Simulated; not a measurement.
## Nudged elastic band run: C2H2ClIOSi

input.yaml

```yaml
crystal:
  periodic: [false, false, false]
  atoms:
    - { symbol: Cl, position_ang: [-2.302685, -1.207647, -0.286106] }
    - { symbol: C, position_ang: [-0.792696, -0.424354, -0.101617] }
    - { symbol: C, position_ang: [-0.132466, 0.453637, -0.922546] }
    - { symbol: I, position_ang: [-0.691275, 1.234225, -2.793027] }
    - { symbol: O, position_ang: [1.075992, 0.841269, -0.374031] }
    - { symbol: Si, position_ang: [0.689053, -0.210447, 1.007296] }
    - { symbol: H, position_ang: [1.683174, -1.321447, 1.140667] }
    - { symbol: H, position_ang: [0.563002, 0.577664, 2.273564] }
basis:
  gaussian: { orbitals: def2-SVP }
hamiltonian:
  xc: revpbe
  dispersion: d4
neb:
  order_check: false
  images: 7
  f_tol: 0.05
  max_iterations: 60
  spring: 0.5
  final_atoms:
    - { symbol: Cl, position_ang: [-2.05333137, -1.53434249, -0.60960626] }
    - { symbol: C, position_ang: [-0.71810986, -0.65136701, 0.00052624] }
    - { symbol: C, position_ang: [-0.16088701, 0.44553656, -0.55395189] }
    - { symbol: I, position_ang: [-0.66606222, 1.6123468, -2.23630466] }
    - { symbol: O, position_ang: [0.99810772, 0.81266746, 0.18717072] }
    - { symbol: Si, position_ang: [0.37725975, -0.75039753, 1.62072202] }
    - { symbol: H, position_ang: [1.41163449, -1.72455446, 1.01315254] }
    - { symbol: H, position_ang: [0.90348749, 1.73301069, 0.5224913] }
  initial_path:
    images:
      - { positions_ang: [[-2.302685, -1.207647, -0.286106], [-0.792696, -0.424354, -0.101617], [-0.132466, 0.453637, -0.922546], [-0.691275, 1.234225, -2.793027], [1.075992, 0.841269, -0.374031], [0.689053, -0.210447, 1.007296], [1.683174, -1.321447, 1.140667], [0.563002, 0.577664, 2.273564]] }
      - { positions_ang: [[-2.27366208, -1.26998865, -0.29640872], [-0.79143449, -0.43579408, -0.09314447], [-0.13968798, 0.47015431, -0.88129226], [-0.66292045, 1.28967384, -2.75312373], [1.03103031, 0.82507295, -0.27830909], [0.64231885, -0.23904273, 1.05379142], [1.64294334, -1.3512614, 1.16893805], [0.64351149, 0.65408576, 2.0237488]] }
      - { positions_ang: [[-2.24463916, -1.3323303, -0.30671144], [-0.79017297, -0.44723416, -0.08467194], [-0.14690996, 0.48667162, -0.84003853], [-0.63456589, 1.34512269, -2.71322046], [0.98606862, 0.80887689, -0.18258718], [0.5955847, -0.26763846, 1.10028683], [1.60271267, -1.38107581, 1.1972091], [0.72402098, 0.73050752, 1.77393361]] }
      - { positions_ang: [[-2.21561623, -1.39467195, -0.31701416], [-0.78891146, -0.45867424, -0.07619941], [-0.15413194, 0.50318893, -0.79878479], [-0.60621134, 1.40057153, -2.67331718], [0.94110694, 0.79268084, -0.08686527], [0.54885055, -0.29623419, 1.14678225], [1.56248201, -1.41089021, 1.22548015], [0.80453047, 0.80692928, 1.52411841]] }
      - { positions_ang: [[-2.18659331, -1.4570136, -0.32731688], [-0.78764994, -0.47011432, -0.06772688], [-0.16135392, 0.51970624, -0.75753105], [-0.57785678, 1.45602038, -2.63341391], [0.89614525, 0.77648478, 0.00885664], [0.5021164, -0.32482992, 1.19327767], [1.52225134, -1.44070461, 1.2537512], [0.88503997, 0.88335104, 1.27430322]] }
      - { positions_ang: [[-2.15327783, -1.47634582, -0.39788922], [-0.77026492, -0.51542749, -0.0506636], [-0.16123719, 0.50116382, -0.70663626], [-0.59990814, 1.49510198, -2.5341366], [0.92163587, 0.78553045, 0.05343516], [0.47090224, -0.43122182, 1.30013876], [1.49459713, -1.51166708, 1.19360153], [0.88965185, 1.09576595, 1.08635024]] }
      - { positions_ang: [[-2.11996234, -1.49567804, -0.46846157], [-0.7528799, -0.56074067, -0.03360032], [-0.16112047, 0.4826214, -0.65574147], [-0.6219595, 1.53418359, -2.43485929], [0.94712648, 0.79457612, 0.09801368], [0.43968808, -0.53761372, 1.40699984], [1.46694292, -1.58262954, 1.13345187], [0.89426373, 1.30818087, 0.89839726]] }
      - { positions_ang: [[-2.08664685, -1.51501027, -0.53903392], [-0.73549488, -0.60605384, -0.01653704], [-0.16100374, 0.46407898, -0.60484668], [-0.64401086, 1.57326519, -2.33558198], [0.9726171, 0.80362179, 0.1425922], [0.40847391, -0.64400563, 1.51386093], [1.4392887, -1.653592, 1.0733022], [0.89887561, 1.52059578, 0.71044428]] }
      - { positions_ang: [[-2.05333137, -1.53434249, -0.60960626], [-0.71810986, -0.65136701, 0.00052624], [-0.16088701, 0.44553656, -0.55395189], [-0.66606222, 1.6123468, -2.23630466], [0.99810772, 0.81266746, 0.18717072], [0.37725975, -0.75039753, 1.62072202], [1.41163449, -1.72455446, 1.01315254], [0.90348749, 1.73301069, 0.5224913]] }
```

Command:

```bash
$ dft run input.yaml --threads 2 --pin off --max-ram 3072MiB --backend cpu --events-out ev --progress --plain --runs-dir out
```

Output, in part (warnings, iteration lines, the closing report on the highest movable image, with atoms numbered from 0):

```
NEB end point (image 0): max|allowed force component| = 5.835e-3 eV/Å (the criterion of neb.relax_end_points is 1.000e-2)
NEB end point (image 8): max|allowed force component| = 1.454e-2 eV/Å (the criterion of neb.relax_end_points is 1.000e-2)
NEB iter   1: max|band force component| = 1.062e1 eV/Å  barrier→ = 4.4159 eV  barrier← = 2.8680 eV  Δτ_max = 0.1753 Å  (268 SCF iters)
NEB iter   2: max|band force component| = 4.745e0 eV/Å  barrier→ = 2.7108 eV  barrier← = 1.1629 eV  Δτ_max = 0.1972 Å  (242 SCF iters)
NEB iter   3: max|band force component| = 1.749e0 eV/Å  barrier→ = 2.4229 eV  barrier← = 0.8750 eV  Δτ_max = 0.1926 Å  (243 SCF iters)
NEB iter   4: max|band force component| = 1.252e0 eV/Å  barrier→ = 2.3903 eV  barrier← = 0.8424 eV  Δτ_max = 0.0772 Å  (246 SCF iters)
NEB iter   5: max|band force component| = 8.338e-1 eV/Å  barrier→ = 2.3434 eV  barrier← = 0.7955 eV  Δτ_max = 0.0677 Å  (219 SCF iters)
NEB iter   6: max|band force component| = 4.584e-1 eV/Å  barrier→ = 2.2887 eV  barrier← = 0.7408 eV  CI = image 5  Δτ_max = 0.0627 Å  (230 SCF iters)
NEB iter   7: max|band force component| = 2.343e-1 eV/Å  barrier→ = 2.3045 eV  barrier← = 0.7566 eV  CI = image 5  Δτ_max = 0.0199 Å  (229 SCF iters)
NEB iter   8: max|band force component| = 1.075e-1 eV/Å  barrier→ = 2.3038 eV  barrier← = 0.7559 eV  CI = image 5  Δτ_max = 0.0108 Å  (227 SCF iters)
NEB iter   9: max|band force component| = 5.280e-2 eV/Å  barrier→ = 2.3028 eV  barrier← = 0.7549 eV  CI = image 5  Δτ_max = 0.0102 Å  (226 SCF iters)
NEB iter  10: max|band force component| = 1.555e-2 eV/Å  barrier→ = 2.3024 eV  barrier← = 0.7544 eV  CI = image 5  Δτ_max = 0.0000 Å  (443 SCF iters)
Total energy: -32638.71192625 eV, -1199.4505399763 hartree
Atom 0 at    -2.167875    -1.373037    -0.479200 Å, force     0.015368     0.008032     0.005224 eV/Å
Atom 1 at    -0.662333    -0.628712    -0.118418 Å, force    -0.010104    -0.009196    -0.002874 eV/Å
Atom 2 at    -0.070638     0.418057    -0.780142 Å, force    -0.010306     0.013106    -0.010263 eV/Å
Atom 3 at    -0.818549     1.580837    -2.381961 Å, force     0.003793    -0.005220     0.002768 eV/Å
Atom 4 at     1.086080     0.820780    -0.154612 Å, force     0.005544     0.004074    -0.008368 eV/Å
Atom 5 at     0.460316    -0.455504     1.388743 Å, force     0.001027    -0.005018     0.010814 eV/Å
Atom 6 at     1.450724    -1.606142     1.423702 Å, force    -0.001740     0.000205     0.000088 eV/Å
Atom 7 at     0.814374     1.186621     1.046087 Å, force    -0.003583    -0.005984     0.002611 eV/Å
Dipole moment:     0.045253    -0.061663     0.292834 e Å
```

It converged. Another band between the same ends (7 images) ends at a top of the same energy, where a vibrational analysis finds 1 clearly imaginary mode. The orbitals stay closed-shell, which can raise the energy where a bond breaks towards radicals; this wasn't checked here.

Final band (atoms are numbered from 1 in the order of the input):

| image | path coordinate (Å) | energy (eV) | Si6–H8 (Å) | O5–H8 (Å) |
| --- | --- | --- | --- | --- |
| 0 | 0.00 | 0.00 | 1.50 | 2.71 |
| 1 | 0.41 | 0.03 | 1.50 | 2.64 |
| 2 | 0.83 | 0.18 | 1.49 | 2.47 |
| 3 | 1.24 | 0.64 | 1.49 | 2.14 |
| 4 | 1.66 | 1.59 | 1.54 | 1.73 |
| 5 | 2.07 | 2.30 | 1.71 | 1.28 |
| 6 | 2.45 | 1.91 | 2.07 | 1.02 |
| 7 | 2.83 | 1.64 | 2.45 | 0.99 |
| 8 | 3.20 | 1.55 | 2.77 | 0.98 |

Run time: 5.5 min on 2 threads of Arm Neoverse N1, with other jobs on the host, peak memory 0.18 GiB.
